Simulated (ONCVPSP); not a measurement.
cerium ONCV: all-electron and pseudo phase curves

cerium (Ce), optimised norm-conserving Vanderbilt (ONCV), made with ONCVPSP 4.0.1 (LDA (Perdew-Zunger), scalar-relativistic). Core [Kr] 4d10 4f1, reference 5s2 5p6 (charge +3). Waves: 5s: rc 2.35 bohr, ncon 4, nbas 7, qcut 5.2 1/bohr, 2 projectors, debl 3.5 Ha; 5p: rc 2.00 bohr, ncon 4, nbas 8, qcut 3.4 1/bohr, 1 projector; d scattering state at 0.41 Ha: rc 2.00 bohr, ncon 4, nbas 7, qcut 4.7 1/bohr, local. Local part: the d channel. Core correction: none.

In the s channel the program set the typed energies aside and used -2.348, 0.050 Ha. In the d channel the program set the typed energies aside and used 0.050 Ha.

The phase is arctan(r·R′/R) of the radial function R(r), unwrapped; energies in Ha, scanned from -4 to 5 Ha. A pole is an energy at which the radial function vanishes at the test radius. The pseudo phase is shifted by a multiple of π to meet the all-electron one at the reference energy, and phase errors are pseudo minus all-electron; the curves can meet again beyond the range given. Levels narrower than the energy grid can be missing from the lists of poles.

Q: For each channel, where are the poles, and over which energies does the pseudopotential scatter like the atom?

A:

```tsv
channel	radius (bohr)	reference energy (Ha)	poles, all-electron	poles, pseudo	unbroken range about the reference energy with phases within 0.05 rad	phase error 1 Ha above the reference energy (rad)
s	2.39	-2.35	-2.11, 2.60	-2.11, 2.52	below 3.8	-0.000
p	2.03	-1.69	-0.64	-0.72, 4.10	below -0.1	-0.018
d	2.03	0.05	1.01	0.98	-1.2 to 2.4	-0.005
```

Phases in the s channel:

```tsv
E (Ha)	all-electron	pseudo
-3.98	1.305	1.305
-3.74	1.277	1.277
-3.50	1.237	1.236
-3.26	1.173	1.172
-3.02	1.046	1.045
-2.78	0.666	0.665
-2.54	-0.737	-0.738
-2.30	-1.409	-1.409
-2.06	-1.596	-1.596
-1.82	-1.694	-1.694
-1.58	-1.768	-1.768
-1.34	-1.841	-1.841
-1.10	-1.928	-1.929
-0.86	-2.053	-2.053
-0.62	-2.261	-2.261
-0.38	-2.659	-2.660
-0.14	-3.327	-3.327
0.10	-3.901	-3.901
0.34	-4.204	-4.204
0.58	-4.365	-4.366
0.82	-4.462	-4.463
1.06	-4.527	-4.528
1.30	-4.574	-4.575
1.54	-4.610	-4.612
1.78	-4.639	-4.641
2.02	-4.663	-4.667
2.26	-4.685	-4.690
2.50	-4.705	-4.711
2.74	-4.723	-4.732
2.98	-4.741	-4.753
3.22	-4.760	-4.777
3.46	-4.779	-4.805
3.70	-4.801	-4.841
3.94	-4.826	-4.894
4.18	-4.856	-4.986
4.42	-4.895	-5.213
4.66	-4.950	-6.165
4.90	-5.036	-7.329
```

Run time: the ONCVPSP run behind this took 3 s (wall time) on one thread (processor not recorded).
